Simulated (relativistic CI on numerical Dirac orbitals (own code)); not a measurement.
Am LXXII: computed level list

Calculated at this level of theory: Dirac-Coulomb-Breit CI, orbitals from a KLI potential per configuration, a model potential for QED, unscaled Slater integrals (own radial code, finite nucleus).

CI space (outside the closed core [Ne]): 3s2 3p6 3d6, 3s2 3p5 3d7, 3s2 3p4 3d8, 3s 3p6 3d7, 3p6 3d8, 3s 3p5 3d8, 3s2 3p6 3d5 4s, 3s2 3p6 3d5 4p, 3s2 3p4 3d7 4s, 3s2 3p6 3d5 4d, 3s2 3p5 3d6 4s, 3s2 3p6 3d5 4f, 3s2 3p6 3d4 4s2, 3s 3p6 3d6 4s, 3s2 3p6 3d5 5s, 3p6 3d7 4s. Levels of other configurations are missing.

```csv
No.,Configuration,Term,J,E (Ry),%,Next component (%),Landé g
41,3p5 3d7(4F),3F°,4,54.1368,42,20 5D°,1.191
42,3p5 3d7(2D),3D°,3,54.2812,50,15 1F°,1.201
43,3p5 3d7(4F),3D°,3,55.4559,40,18 1F°,1.238
44,3p5 3d7(2P),1P°,1,55.5856,30,25 3D°,1.199
45,3p5 3d7(2D),3P°,1,56.8970,34,28 1P°,1.150
46,3p5 3d7(4F),5G°,5,66.3418,59,16 5F°,1.221
47,3p5 3d7(2G),3H°,6,66.7535,37,34 5G°,1.161
48,3p5 3d7(4F),5F°,4,67.3008,30,20 3G°,1.206
49,3p5 3d7(4P),5D°,3,67.7713,21,19 3F°,1.147
50,3p5 3d7(4F),3D°,2,67.7828,38,21 5D°,1.263
51,3p5 3d7(4P),5D°,4,68.0956,44,27 3G°,1.258
52,3s2 3p6 3d6,3P,0,68.1077,62,21 1S,
53,3p5 3d7(4P),3P°,1,68.1607,57,20 5D°,1.514
54,3p5 3d7(2H),3I°,7,68.1632,100,,1.122
55,3p5 3d7(4P),5S°,2,68.6899,25,22 3F°,1.285
56,3p5 3d7(2F),3F°,4,68.9106,32,15 3G°,1.168
57,3p5 3d7(2H),3H°,5,69.0097,41,36 3G°,1.123
58,3p5 3d7(4P),3D°,3,69.2700,24,22 5D°,1.339
59,3p5 3d7(2D),3D°,3,69.3707,38,31 3F°,1.107
60,3p5 3d7(2F),3G°,5,69.4698,51,30 1H°,1.100
61,3p5 3d7(2F),1G°,4,69.5740,43,28 3G°,1.071
62,3p5 3d7(2H),3H°,6,69.7021,62,33 1I°,1.096
63,3p5 3d7(2G),3F°,2,70.2434,40,19 3D°,0.967
64,3p5 3d7(4P),3D°,1,70.4171,52,20 1P°,0.749
65,3p5 3d7(2D),3D°,2,71.2488,46,17 3F°,1.067
66,3p5 3d7(2D),3P°,0,71.4589,58,40 5D°,
67,3p5 3d7(2H),3G°,3,71.5886,28,20 3D°,1.108
68,3p5 3d7(4F),5D°,2,71.7261,23,21 3P°,1.312
69,3p5 3d7(4F),3F°,3,71.8691,39,22 3G°,1.123
70,3p5 3d7(2H),3G°,5,72.1378,43,32 1H°,1.081
71,3p5 3d7(2F),3F°,4,72.2400,48,23 3G°,1.122
72,3p5 3d7(2D),3P°,1,72.5093,36,28 3D°,1.175
73,3p5 3d7(2F),3D°,2,72.8913,40,19 3P°,1.122
74,3p5 3d7(2H),1G°,4,72.9007,48,38 3G°,1.025
75,3p5 3d7(2F),1F°,3,73.1459,47,18 3G°,1.018
76,3p5 3d7(2F),3D°,1,73.3308,54,16 3P°,1.004
77,3p5 3d7(2D),3P°,0,73.3639,93,6 1S°,
78,3p5 3d7(2D),3F°,3,73.5512,42,29 1F°,1.054
79,3p5 3d7(2D),3D°,1,73.5844,34,33 3P°,1.172
80,3p5 3d7(2D),3D°,2,73.9960,44,24 3F°,1.019
81,3p5 3d7(4F),5G°,4,84.2635,30,27 3F°,1.160
82,3p5 3d7(2P),3D°,3,84.8053,28,25 5F°,1.251
83,3p5 3d7(2P),3P°,2,85.0445,24,21 5P°,1.480
84,3p5 3d7(2G),3H°,6,85.5235,36,33 3I°,1.064
85,3p5 3d7(4F),5D°,1,85.6697,39,29 3D°,1.027
```

Energies count from the lowest computed level; ° marks odd parity. Percentages are summed over parent terms; the parents shown are those of the largest component, closed shells are left out there.

The mean weight of the leading LS term, summed over parents, in these 45 levels is 43 %, and that of the leading jj configuration (from the same eigenvectors) 99 %, so the LS labels are nominal.

At this charge energies of transitions that change n are usually good to better than 1 %, and those within a shell (Δn = 0) to a few per cent.

LS names give the leading component of a level, which can be under half, so a name can repeat, a term be missing and a line seem to break the LS rules.

The run behind this took 1.9 s on one thread (processor not recorded).
